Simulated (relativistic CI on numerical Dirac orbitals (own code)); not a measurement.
## Energy levels of No54+

Computed by Dirac-Coulomb-Breit CI, separate exchange-only KLI orbitals for each configuration, a model potential for QED, unscaled Slater integrals (own radial code, finite nucleus).

CI space (outside the closed core [Ar] 3d10): 4s2.4p6.4d10.4f2, 4s2.4p6.4d9.4f3, 4s2.4p5.4d10.4f3, 4s2.4p6.4d10.4f.5s, 4s2.4p6.4d10.4f.5p, 4s.4p6.4d10.4f3, 4s2.4p6.4d10.5s2, 4s2.4p6.4d9.4f2.5s, 4s2.4p6.4d10.4f.5d, 4s2.4p6.4d10.5s.5p, 4s2.4p6.4d9.4f2.5p, 4s2.4p6.4d10.4f.5f, 4s2.4p6.4d10.4f.5g, 4s2.4p6.4d10.5p.5d, 4s2.4p6.4d10.4f.6s, 4s2.4p5.4d10.4f2.5s, 4s2.4p6.4d10.4f.6p, 4s2.4p6.4d10.4f.6f, 4s.4p6.4d10.4f2.5s, 4s2.4p6.4d10.4f.7p, 4s2.4p6.4d10.4f.7f, 4s2.4p6.4d10.5p2, 4s2.4p6.4d9.5s.5p2, 4s2.4p6.4d10.5s.5d, 4s2.4p6.4d9.5s2.5d, 4p6.4d10.4f4, 4p6.4d9.4f5, 4p5.4d10.4f5, 4p6.4d9.4f4.5s, 4s2.4p6.4d10.5d2, 4s2.4p6.4d9.5s.5d2. Double excitations out of closed p, d and f shells are left out; levels of such configurations are missing from the list, as are those of other unlisted configurations, and high levels can miss mixing partners. These lack a partner that the ground configuration has and come out too high: 4s2.4p6.4d9.4f2.5p, 4s2.4p5.4d10.4f2.5s.

The lowest level is 4s2.4p6.4d10.4f2 3H_4, with 79 % of that term; Hund's rules for 4s2.4p6.4d10.4f2 give 3H with J = 4, in agreement.

```tsv
No.	Configuration	Term	J	E (10³ cm⁻¹)	%	Next component (%)	Landé g	Lifetime (s)
1	4s2.4p6.4d10.4f2	3H	4	0.0	79	19 1G	0.838	
2	4s2.4p6.4d10.4f2	3F	2	45.3	67	28 1D	0.788	4.28e+01
3	4s2.4p6.4d10.4f2	3P	0	165.7	72	28 1S		8.68e-02
4	4s2.4p6.4d10.4f2	3H	5	213.4	100		1.025	4.96e-06
5	4s2.4p6.4d10.4f2	1G	4	236.1	43	39 3F	1.053	1.49e-05
6	4s2.4p6.4d10.4f2	3F	3	239.7	100		1.075	7.50e-06
7	4s2.4p6.4d10.4f2	1I	6	293.1	66	34 3H	1.048	2.58e-04
8	4s2.4p6.4d10.4f2	3P	2	298.5	51	25 3F	1.161	8.57e-06
9	4s2.4p6.4d10.4f2	3P	1	332.2	100		1.493	1.22e-05
10	4s2.4p6.4d10.4f2	3H	6	457.2	66	34 1I	1.102	4.10e-06
11	4s2.4p6.4d10.4f2	3F	4	461.2	59	38 1G	1.133	3.93e-06
12	4s2.4p6.4d10.4f2	1D	2	528.4	47	45 3P	1.192	3.69e-06
13	4s2.4p6.4d10.4f2	1S	0	653.2	72	28 3P		2.04e-06
14	4s2.4p6.4d9.4f3	5H°	4	2749.2	24	21 3G°	0.917	3.00e-10
15	4s2.4p6.4d9.4f3	5H°	3	2757.4	38	23 3G°	0.744	4.08e-10
16	4s2.4p6.4d9.4f3	5G°	2	2766.7	68	27 3F°	0.450	4.63e-10
17	4s2.4p6.4d9.4f3	3H°	5	2775.3	22	21 5I°	0.936	3.12e-10
18	4s2.4p6.4d9.4f3	3L°	7	2797.0	35	20 3K°	0.950	1.44e-08
19	4s2.4p6.4d9.4f3	3K°	6	2797.5	24	22 3I°	0.944	1.19e-08
20	4s2.4p6.4d9.4f3	3D°	2	2802.4	28	18 3P°	1.147	2.63e-10
21	4s2.4p6.4d9.4f3	3P°	1	2819.9	25	23 5D°	1.215	2.03e-10
22	4s2.4p6.4d9.4f3	3G°	4	2839.3	26	19 3F°	1.034	2.14e-09
23	4s2.4p6.4d9.4f3	3F°	3	2856.4	25	23 3D°	1.101	8.41e-10
24	4s2.4p6.4d9.4f3	5D°	0	2875.3	55	40 3P°		1.06e-09
25	4s2.4p6.4d9.4f3	5G°	3	2918.2	22	22 3F°	1.024	6.87e-10
26	4s2.4p6.4d9.4f3	3H°	5	2925.6	24	16 3I°	1.009	1.57e-09
27	4s2.4p6.4d9.4f3	5D°	1	2933.9	23	22 3P°	1.403	2.91e-10
28	4s2.4p6.4d9.4f3	3D°	2	2945.0	20	17 5F°	1.090	9.35e-10
29	4s2.4p6.4d9.4f3	5H°	5	2945.9	38	18 5G°	1.081	7.80e-10
30	4s2.4p6.4d9.4f3	3H°	4	2954.6	21	20 3G°	1.004	3.78e-10
31	4s2.4p6.4d9.4f3	3F°	4	2965.7	21	16 5D°	1.164	2.85e-10
32	4s2.4p6.4d9.4f3	5I°	6	2970.6	37	25 5H°	1.091	1.65e-10
33	4s2.4p6.4d9.4f3	5D°	3	2972.2	25	19 5F°	1.161	2.13e-10
34	4s2.4p6.4d9.4f3	5L°	8	2974.0	48	28 3L°	1.048	5.94e-06
35	4s2.4p6.4d9.4f3	5G°	3	2975.6	39	20 3G°	1.000	8.43e-11
36	4s2.4p6.4d9.4f3	3H°	4	2975.6	36	31 5G°	0.972	1.40e-10
37	4s2.4p6.4d9.4f3	5K°	7	2984.0	42	16 3I°	1.062	2.88e-09
38	4s2.4p6.4d9.4f3	3I°	5	2997.5	31	24 3G°	1.025	2.32e-10
39	4s2.4p6.4d9.4f3	5D°	2	3004.1	33	20 5P°	1.526	9.14e-11
40	4s2.4p6.4d9.4f3	3F°	3	3009.2	32	20 3D°	1.030	7.59e-11
41	4s2.4p6.4d9.4f3	3H°	4	3012.0	27	22 1G°	1.019	1.57e-10
42	4s2.4p6.4d9.4f3	5G°	5	3014.9	30	21 3H°	1.133	2.94e-10
43	4s2.4p6.4d9.4f3	3M°	9	3015.0	33	23 5L°	1.055	9.19e-04
44	4s2.4p6.4d9.4f3	3H°	6	3017.4	31	23 3K°	1.050	6.64e-10
45	4s2.4p6.4d9.4f3	3F°	2	3020.9	27	16 5S°	1.209	2.02e-10
46	4s2.4p6.4d9.4f3	3H°	5	3026.9	25	24 3I°	1.047	3.39e-10
47	4s2.4p6.4d9.4f3	5D°	4	3027.3	25	24 3F°	1.224	3.11e-10
48	4s2.4p6.4d9.4f3	3M°	10	3029.4	40	27 3N°	1.056	3.83e-02
49	4s2.4p6.4d9.4f3	3L°	7	3029.4	32	30 3I°	1.035	1.13e-09
50	4s2.4p6.4d9.4f3	3F°	2	3035.2	32	25 5G°	0.791	5.11e-10
51	4s2.4p6.4d9.4f3	3I°	6	3035.4	27	24 3K°	1.045	1.19e-09
52	4s2.4p6.4d9.4f3	3I°	7	3036.9	40	27 3K°	1.109	1.41e-10
53	4s2.4p6.4d9.4f3	5D°	1	3038.6	33	32 3D°	1.030	6.99e-11
54	4s2.4p6.4d9.4f3	3P°	0	3043.3	47	33 5D°		1.20e-09
55	4s2.4p6.4d9.4f3	1I°	6	3045.7	24	20 3H°	1.051	7.27e-10
56	4s2.4p6.4d9.4f3	3L°	8	3046.9	34	33 3K°	1.075	6.30e-05
57	4s2.4p6.4d9.4f3	3H°	4	3050.0	29	25 3F°	1.054	2.14e-10
58	4s2.4p6.4d9.4f3	3G°	3	3055.4	23	19 3D°	1.068	1.62e-10
59	4s2.4p6.4d9.4f3	3D°	2	3062.1	30	21 1D°	1.181	1.03e-09
60	4s2.4p6.4d9.4f3	5H°	6	3065.0	25	23 3I°	1.066	6.51e-09
61	4s2.4p6.4d9.4f3	3H°	5	3073.7	28	20 1H°	1.013	1.74e-10
62	4s2.4p6.4d9.4f3	3F°	2	3077.6	40	18 3D°	0.828	8.70e-11
63	4s2.4p6.4d9.4f3	1L°	8	3081.7	31	24 3K°	1.043	1.67e-04
64	4s2.4p6.4d9.4f3	3D°	1	3087.2	50	22 5D°	1.029	8.32e-11
65	4s2.4p6.4d9.4f3	3G°	3	3092.3	39	14 1F°	0.992	1.55e-10
66	4s2.4p6.4d9.4f3	3S°	1	3093.2	27	18 5D°	1.533	4.67e-11
67	4s2.4p6.4d9.4f3	3H°	4	3096.0	26	18 3G°	1.029	1.39e-10
68	4s2.4p6.4d9.4f3	5I°	6	3097.4	38	28 3I°	1.065	1.29e-08
69	4s2.4p6.4d9.4f3	5D°	0	3101.2	57	26 3P°		6.79e-10
70	4s2.4p6.4d9.4f3	5F°	4	3106.4	17	17 3G°	1.116	3.11e-10
```

Energies count from the lowest computed level; ° marks odd parity; lifetimes are radiative, by E1, M1, E2, M2, E3 decay to levels of this space only.

The mean weight of the leading LS term, summed over parents, in these 70 levels is 39 %, and that of the leading jj configuration (from the same eigenvectors) 95 %, so jj coupling describes them better and the LS labels are nominal.

At this charge energies of transitions that change n are usually good to better than 1 %, and those within a shell (Δn = 0) to a few per cent.

LS names give the leading component of a level, which can be under half, so a name can repeat, a term be missing and a line seem to break the LS rules.

Run time: the run behind this took 6.9 s of wall time on one thread of Intel Xeon 6975P-C (Granite Rapids). The host was shared with other jobs.
